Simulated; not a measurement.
Task: Charge is removed step by step from the 5s down level of the ytterbium ion Yb+, starting from [Kr] 4d10 4f14 5s(up 1, down 1) 5p6 6s1. Method: scalar-relativistic Kohn-Sham, LDA (Slater exchange, Perdew-Wang correlation), spin-polarised, spherical densities, finite nucleus; open shells are filled with parallel spins first (spin-orbit coupling, left out, can overturn this in heavy ions); Fermi nuclear charge, rms radius 5.3108 fm; computed with a radial shooting solver on a logarithmic mesh with Libxc functionals. At the starting occupation the eigenvalue is -61.912 eV. Estimate the energy to remove one whole electron from this level, the eigenvalue at the end, and how far E(n) bends from a straight line.

Result: Delta-SCF 68.677 eV; final eigenvalue -75.786 eV; the deviation from the straight line is -1.736 eV at 0.5 electron removed, the largest on the grid computed. Slater's transition state (half an electron removed) gives 68.671 eV. Integrating minus the eigenvalue over the occupation (Janak's theorem) gives 68.730 eV. In this scalar-relativistic scheme the density is built from large components alone, so the theorem holds only approximately. The mean slope of the eigenvalue, de/dn, is 13.9 eV per electron.

Timing: 9 timed runs behind this took 0.31 to 0.36 s of wall time each (median 0.33 s), on one thread (processor not recorded).
